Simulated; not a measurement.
Total energies of [Fe(1,2-C2B9H11)2]2- (C₄H₂₂B₁₈Fe²⁻) from the program at r2SCAN-D4/def2-TZVP, gas phase (1 Eh = 27.2114 eV = 2625.5 kJ/mol). The reference geometry is relaxed at r2SCAN-D4/def2-SVP.

```csv
state,geometry,energy (Eh)
charge -2 singlet,reference,-1876.97467
charge -1 doublet,reference,-1876.98097
charge -2 triplet,relaxed at r2SCAN-D4/def2-SVP,-1876.94156
```

Single mean-field runs in def2-TZVP are fitted with def2-universal-jkfit. A multiply charged anion in the gas phase is held together partly by the finite basis. Removing one electron lowers the energy by 0.21 eV at PBE0-D4/def2-TZVP, so it isn't bound.

**Question.** Work out the vertical ionisation energy to the doublet.

**Answer.** E(charge -1 doublet) − E(charge -2 singlet) = -1876.98097 − (-1876.97467) = -0.00630 Eh = -0.17 eV. For comparison, −ε of the highest occupied level is -1.92 eV at this level, 1.75 eV less.

**Question.** Which of the charge -2 states is lowest, and how far above it are the others?

**Answer.** The singlet. triplet: -1876.94156 − (-1876.97467) = 0.03311 Eh = 86.9 kJ/mol.

The restricted singlet is unstable towards broken spin symmetry in Hartree–Fock (as tested in another run); at r2SCAN-D4/def2-TZVP this wasn't settled. At r2SCAN-D4/def2-TZVP the highest occupied level of the charge -2 singlet lies above zero (up to 1.92 eV). Energy differences disagree on whether the electron is bound (positive means bound): -0.17 eV (vertical, to the charge -1 doublet, at r2SCAN-D4/def2-TZVP), but 0.30 eV at LDA (SPW92)/def2-TZVP. At r2SCAN-D4/def2-TZVP the highest occupied level of the charge -2 triplet lies above zero (up to 2.59 eV). It is a level of α spin, whose loss leaves a doublet; that state wasn't run at this geometry and level. The electron is either unbound and held by the finite basis, or the level is raised by self-interaction error.

Time and hardware: 3 timed runs behind this (r2SCAN-D4/def2-TZVP single point; inputs of 45 atoms) took 12 to 22 s of wall time each, on one NVIDIA H100 GPU, with 2 threads of AMD EPYC 7R13. Launch command: `dft run in.yaml --threads 2 --pin off --events-out ev --progress --plain --max-ram 22528MiB --backend cuda --devices 0, --max-vram 18GiB`. The hosts and some GPUs were shared, and the program was a development build.
